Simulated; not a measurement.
A set of 12 reactions (redistribution), with CCSD(T)/CBS values in kJ/mol:

```csv
reaction,ΔE
`[SiH3]N[SiH2]O[SiH3]` + `BC` → `B[SiH2]N[SiH3]` + `CO[SiH3]`,257.7
`[SiH3][CH2][SnH2][Cl]` + `OC[SeH]` → `O[CH2][SnH2][Cl]` + `[SiH3]C[SeH]`,37.8
`CN[AsH]C` + `[CH3][GeH2][Cl]` → `C[AsH]C` + `C[NH][GeH2][Cl]`,-23.0
`[CH3][Mg][Cl]` + `[SnH3][I]` → `[CH3][MgH]` + `[Cl][SnH2][I]`,120.1
`C[B]([GeH3])[AlH][F]` + `C[SiH2]Cl` → `C[SiH2][AlH][F]` + `C[B](Cl)[GeH3]`,-22.7
`C[S][Al]([CH3])[F]` + `C#C[Si](Cl)(Cl)Cl` → `C[S][Al]([F])[Cl]` + `C#C[Si](C)(Cl)Cl`,-77.3
`CC[SiH2][SeH]` + `[CH3][Zn][CH]=N` → `N=C[SiH2][SeH]` + `C[CH2][Zn][CH3]`,12.7
`C=C[Se][Si](F)(F)F` + `BI` → `B[Se]C=C` + `F[Si](F)(F)I`,-43.5
`[CH3][Mg][Cl]` + `[SiH3]OCS` → `[SH][Mg][Cl]` + `CCO[SiH3]`,-154.7
`Cl[SiH]1[CH2][GeH2]1` + `CC[SiH](O)O` → `C[SiH]1[CH2][GeH2]1` + `O[SiH](O)CCl`,111.4
`[CH3][GeH]([CH3])[C]#N` + `C[SiH2]C(Cl)Cl` → `[CH3][Ge]([CH3])([CH3])[C]#N` + `[SiH3]C(Cl)Cl`,10.3
`CC[SiH2]F` + `BN([SiH2][SiH3])[SiH2]Cl` → `CC[SiH](F)[SiH3]` + `BN([SiH3])[SiH2]Cl`,6.8
```

Computed with an electronic-structure code on PBE0-D4/def2-TZVP structures; ΔE is electronic, products minus reactants. CBS: MP2 limit from def2 TZ/QZ plus the TZ coupled-cluster correction, frozen cores. This one scheme is used for every species. Functionals use def2-TZVPP. B3LYP here is the variant with VWN-RPA as its local correlation; programs differ in this. Elements past krypton have def2 core potentials. For As, Ge, I, Mg, Se, Sn outer-core shells are correlated without core-valence functions, which leaves a few kJ/mol of doubt a bond. Scalar relativity is left out up to krypton. One conformer a species, not always the lowest.

Problem. Give the mean, mean absolute and largest difference (level minus CCSD(T)/CBS, kJ/mol) for: r2SCAN-D4, PBE0-D4, B3LYP-D4, ωB97X-V, B2PLYP, r2SCAN, PBE0, B3LYP, SCS-MP2/def2-TZVPP, CCSD/def2-TZVPP, CCSD(T)/def2-TZVPP, HF/def2-QZVPP, SCS-MP2/def2-QZVPP, MP2/CBS(def2). (An estimate is asked.)

Solution. The calculation gave: 
```tsv
level	mean	mean absolute	largest
r2SCAN-D4	-0.4	2.2	-4.8
PBE0-D4	-1.1	2.9	-12.1
B3LYP-D4	-0.3	2.0	-5.5
ωB97X-V	-0.7	2.1	-8.9
B2PLYP	-0.5	1.3	-2.6
r2SCAN	-0.6	2.5	-5.5
PBE0	-1.9	3.3	-15.6
B3LYP	-1.5	2.7	-9.8
SCS-MP2/def2-TZVPP	0.1	1.6	-3.7
CCSD/def2-TZVPP	-0.6	2.2	4.3
CCSD(T)/def2-TZVPP	-0.6	1.6	-4.4
HF/def2-QZVPP	-0.9	6.6	-23.2
SCS-MP2/def2-QZVPP	0.5	1.8	6.2
MP2/CBS(def2)	1.6	2.6	13.4
```

The largest T1 diagnostic in the set is 0.015, for `[CH3][Zn][CH]=N` (customary mark 0.02).

CCSD(T)/CBS is a level of theory with its own doubt, and the functionals carry their triple-zeta basis error, so these figures describe this set and don't rank the functionals.

Wall times of runs on species here (4 to 15 atoms): PBE0-D4/def2-TZVPP single point (47 runs), 0.55 to 15 s each on 2 to 4 threads, plus one NVIDIA H100 GPU for 3 of the runs; wB97X-V/def2-TZVPP single point (47 runs), 1.7 to 28 s each on 2 to 4 threads, plus one NVIDIA H100 GPU for 3 of the runs; PBE0-D4/def2-TZVP relaxation (47 runs), 2.3 s to 4.9 min each on 2 to 4 threads, plus one NVIDIA H100 GPU for 6 of the runs; PBE0-D4/def2-TZVP vibrational analysis (34 runs), 7.5 s to 6 min each on 2 to 4 threads, plus one NVIDIA H100 GPU for 3 of the runs. They ran on various AMD EPYC, Arm Neoverse and Intel Xeon processors (where recorded). Some hosts and some GPUs were shared, and the program was a development build.
